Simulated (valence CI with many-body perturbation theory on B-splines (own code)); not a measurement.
**E1 transitions of Cm¹⁴⁺**

Calculated by configuration interaction combined with many-body perturbation theory (CI+MBPT): four valence electrons over a frozen Dirac-Fock core [Xe] 4f14 5d10, a basis of 7 s, 7 p, 7 d, 7 f, 4 g, 2 h functions for each j, with the one-electron correlation potential Σ1 (screened to all orders), the two-electron term Σ2, the three-electron term Σ3, Breit, model QED; selected single and double excitations, second order for the rest, scaled by the run's own slope (own B-spline code, finite nucleus).

No measured spectrum was set against this ion. As an estimate, terms of the open shell hold to a few per cent of their energy, and close levels can change places; configurations with another count of f electrons can be misplaced by thousands of cm⁻¹. Among the levels kept, up to 290 cm⁻¹ of a level comes from second order outside the variational space, and about a tenth of that is noise between levels of different J, which matters for small intervals.

Lines 1 to 50 of 557 in falling wavelength, among levels below 490310 cm⁻¹, chosen from the strongest by gf and those to the six lowest levels. Wavelengths and rates use the calculated energies, so an error of 3000 cm⁻¹ moves a line at 59.28 nm by 1.8 % and its rate by three times that or more. Electric multipoles are in the length gauge, E1 and E2 with the static RPA response of the core. Weak lines are less certain than strong ones. Lines between different terms over intervals too small for the method are left out, as are lines whose strength nearly cancels. Where a level lies close to another of its J and parity, the split of strength between their lines is uncertain.

Levels are named by their leading jj configuration (3d3/2^4 stands for four electrons in 3d with j = 3/2), which in mixed levels can hold well under half, so a name can repeat and another be missing. Letters in brackets count levels of one name in rising energy.

| λ vac (nm) | Upper | Lower | A (s⁻¹) | S (a.u.) with core polarisation | S without |
| --- | --- | --- | --- | --- | --- |
| 59.28 | (5f5/2^2 5f7/2 6s) J=6 [c] | (5f7/2 6s^2 6p3/2) J=5 | 3.66e+07 | 4.89e-02 | 7.23e-02 |
| 56.81 | (5f5/2 6s 6p1/2 6p3/2) J=3 [a] | (5f5/2 6s^2 6p3/2) J=4 | 4.57e+07 | 2.89e-02 | 4.34e-02 |
| 56.80 | (5f5/2 5f7/2 6s 6p1/2) J=6 [b] | (5f5/2 5f7/2 6s^2) J=6 | 3.38e+07 | 3.97e-02 | 5.82e-02 |
| 56.54 | (5f5/2 6s 6p1/2 6p3/2) J=2 [b] | (5f5/2 6s^2 6p3/2) J=1 | 1.04e+08 | 4.65e-02 | 6.97e-02 |
| 55.93 | (5f5/2 6s 6p1/2 6p3/2) J=1 [a] | (5f5/2 6s^2 6p3/2) J=1 | 1.38e+08 | 3.57e-02 | 5.34e-02 |
| 55.53 | (5f5/2 5f7/2 6s 6p1/2) J=5 [a] | (5f7/2^2 6s^2) J=6 | 5.48e+07 | 5.10e-02 | 7.51e-02 |
| 55.40 | (5f5/2^2 6s 6p1/2) J=5 | (5f5/2 5f7/2 6s^2) J=5 | 7.38e+07 | 6.81e-02 | 9.98e-02 |
| 55.15 | (5f5/2 5f7/2 6s 6p1/2) J=3 [a] | (5f5/2 5f7/2 6s^2) J=4 | 4.88e+07 | 2.83e-02 | 4.16e-02 |
| 55.11 | (5f5/2^2 6s 6p1/2) J=3 [b] | (5f5/2 5f7/2 6s^2) J=2 | 7.08e+07 | 4.10e-02 | 6.01e-02 |
| 55.06 | (5f5/2^2 6s 6p1/2) J=4 [a] | (5f5/2^2 6s^2) J=4 | 3.16e+08 | 2.34e-01 | 3.44e-01 |
| 54.63 | (5f5/2 5f7/2^2 6s) J=5 [d] | (5f7/2 6s^2 6p3/2) J=4 | 7.37e+07 | 6.52e-02 | 9.63e-02 |
| 54.45 | (5f7/2 6s 6p1/2 6p3/2) J=5 [a] | (5f7/2 6s^2 6p3/2) J=5 | 1.14e+08 | 9.95e-02 | 1.49e-01 |
| 54.35 | (5f5/2^2 6s 6p1/2) J=2 [a] | (5f5/2^2 6s^2) J=2 | 1.08e+08 | 4.29e-02 | 6.30e-02 |
| 54.27 | (5f5/2 6s 6p1/2 6p3/2) J=1 [a] | (5f5/2 6s^2 6p3/2) J=2 | 1.57e+08 | 3.71e-02 | 5.57e-02 |
| 54.09 | (5f5/2 5f7/2 6s 6p1/2) J=5 [a] | (5f5/2 5f7/2 6s^2) J=4 | 2.10e+08 | 1.80e-01 | 2.63e-01 |
| 54.04 | (5f5/2 5f7/2 6s 6p1/2) J=4 [a] | (5f5/2 5f7/2 6s^2) J=3 | 1.21e+08 | 8.51e-02 | 1.24e-01 |
| 54.00 | (5f5/2 6s 6p1/2 6p3/2) J=2 [a] | (5f5/2 6s^2 6p3/2) J=3 | 1.19e+08 | 4.63e-02 | 6.93e-02 |
| 53.74 | (5f5/2^2 5f7/2 6s) J=3 [d] | (5f5/2 6s^2 6p3/2) J=2 | 1.27e+08 | 6.81e-02 | 1.03e-01 |
| 53.45 | (5f5/2^2 6s 6p1/2) J=4 [b] | (5f5/2 5f7/2 6s^2) J=3 | 1.28e+08 | 8.65e-02 | 1.27e-01 |
| 53.36 | (5f5/2 5f7/2 6s 6p1/2) J=3 [d] | (5f7/2^2 6s^2) J=2 | 1.59e+08 | 8.34e-02 | 1.22e-01 |
| 53.24 | (5f5/2 5f7/2 6s 6p1/2) J=5 [c] | (5f7/2^2 6s^2) J=4 | 6.74e+07 | 5.53e-02 | 8.07e-02 |
| 52.96 | (5f5/2 5f7/2 6s 6p1/2) J=4 [c] | (5f7/2^2 6s^2) J=4 | 4.29e+07 | 2.83e-02 | 4.19e-02 |
| 52.92 | (5f5/2^2 6s 6p1/2) J=2 [b] | (5f5/2 5f7/2 6s^2) J=3 | 2.00e+08 | 7.33e-02 | 1.08e-01 |
| 52.84 | (5f5/2 6s 6p1/2 6p3/2) J=5 | (5f7/2 6s^2 6p3/2) J=5 | 3.08e+08 | 2.47e-01 | 3.70e-01 |
| 52.45 | (5f5/2 5f7/2 6s 6p1/2) J=3 [b] | (5f7/2^2 6s^2) J=4 | 9.63e+07 | 4.80e-02 | 7.05e-02 |
| 52.42 | (5f5/2 5f7/2 6s 6p1/2) J=4 [a] | (5f5/2 5f7/2 6s^2) J=5 | 2.98e+08 | 1.91e-01 | 2.82e-01 |
| 52.33 | (5f5/2 5f7/2^2 6s) J=2 [d] | (5f7/2 6s^2 6p3/2) J=3 | 8.08e+07 | 2.86e-02 | 4.29e-02 |
| 52.29 | (5f5/2 5f7/2 6s 6p1/2) J=1 [a] | (5f5/2 5f7/2 6s^2) J=2 | 1.36e+08 | 2.87e-02 | 4.22e-02 |
| 52.23 | (5f5/2 5f7/2 6s 6p1/2) J=5 [a] | (5f5/2 5f7/2 6s^2) J=5 | 1.43e+08 | 1.11e-01 | 1.62e-01 |
| 52.22 | (5f7/2^2 6s 6p1/2) J=2 [b] | (6s^2 6p1/2 6p3/2) J=1 | 1.40e+08 | 4.90e-02 | 7.17e-02 |
| 51.92 | (5f5/2^2 6s 6p1/2) J=3 [b] | (5f5/2 5f7/2 6s^2) J=4 | 7.16e+07 | 3.46e-02 | 5.06e-02 |
| 51.88 | (5f5/2 5f7/2^2 6s) J=4 [b] | (5f5/2 6s^2 6p3/2) J=4 | 1.15e+08 | 7.13e-02 | 1.08e-01 |
| 51.81 | (5f5/2 6s 6p1/2^2) J=3 | (5f7/2 6s^2 6p1/2) J=4 | 1.14e+08 | 5.46e-02 | 8.18e-02 |
| 51.80 | (5f5/2 6s 6p1/2 6p3/2) J=4 [a] | (5f5/2 6s^2 6p3/2) J=3 | 1.92e+08 | 1.18e-01 | 1.79e-01 |
| 51.79 | (5f5/2 5f7/2 6s 6p1/2) J=3 [a] | (5f5/2^2 6s^2) J=2 | 3.79e+08 | 1.82e-01 | 2.67e-01 |
| 51.75 | (5f5/2 5f7/2^2 6s) J=5 [f] | (5f7/2 6s^2 6p3/2) J=4 | 4.05e+07 | 3.05e-02 | 4.63e-02 |
| 51.71 | (5f5/2 5f7/2 6s 6p1/2) J=6 [b] | (5f7/2^2 6s^2) J=6 | 4.25e+08 | 3.77e-01 | 5.52e-01 |
| 51.70 | (5f5/2^2 6s 6p1/2) J=3 [b] | (5f5/2 5f7/2 6s^2) J=3 | 3.74e+08 | 1.79e-01 | 2.63e-01 |
| 51.70 | (5f7/2 6s 6p1/2 6p3/2) J=2 [b] | (5f7/2 6s^2 6p3/2) J=2 | 2.31e+08 | 7.87e-02 | 1.21e-01 |
| 51.60 | (5f7/2^2 6s 6p1/2) J=2 [b] | (5f7/2^2 6s^2) J=2 | 2.48e+08 | 8.40e-02 | 1.24e-01 |
| 51.55 | (5f5/2 5f7/2 6s 6p1/2) J=4 [d] | (5f7/2^2 6s^2) J=4 | 1.26e+08 | 7.69e-02 | 1.13e-01 |
| 51.47 | (5f7/2^2 6s 6p1/2) J=3 [b] | (6s^2 6p1/2 6p3/2) J=2 | 6.31e+07 | 2.97e-02 | 4.30e-02 |
| 51.43 | (5f5/2^2 6s 6p1/2) J=5 | (5f5/2^2 6s^2) J=4 | 9.45e+08 | 6.98e-01 | 1.02e+00 |
| 51.30 | (5f7/2 6s 6p1/2 6p3/2) J=3 [b] | (5f7/2 6s^2 6p3/2) J=2 | 9.23e+07 | 4.30e-02 | 6.54e-02 |
| 51.30 | (5f5/2^2 6s 6p1/2) J=1 [b] | (5f5/2 5f7/2 6s^2) J=1 | 4.37e+08 | 8.74e-02 | 1.28e-01 |
| 51.27 | (5f7/2^2 6s 6p1/2) J=4 [a] | (5f7/2^2 6s^2) J=4 | 2.03e+08 | 1.22e-01 | 1.78e-01 |
| 51.26 | (5f5/2 5f7/2^2 6s) J=4 [e] | (5f7/2 6s^2 6p3/2) J=3 | 1.33e+08 | 7.96e-02 | 1.20e-01 |
| 51.18 | (5f5/2 6s 6p1/2^2) J=3 | (5f7/2 6s^2 6p1/2) J=3 | 1.12e+08 | 5.21e-02 | 7.69e-02 |
| 51.17 | (5f5/2 5f7/2 6s 6p1/2) J=6 [a] | (5f5/2 5f7/2 6s^2) J=5 | 7.81e+08 | 6.71e-01 | 9.84e-01 |
| 51.12 | (5f5/2 5f7/2^2 6s) J=6 [d] | (5f7/2 6s^2 6p3/2) J=5 | 1.35e+08 | 1.16e-01 | 1.73e-01 |

Cost: the run behind this took 4.7 min (wall time) on one thread of Intel Xeon at 2.3 GHz. The host was shared, so the time is rough.
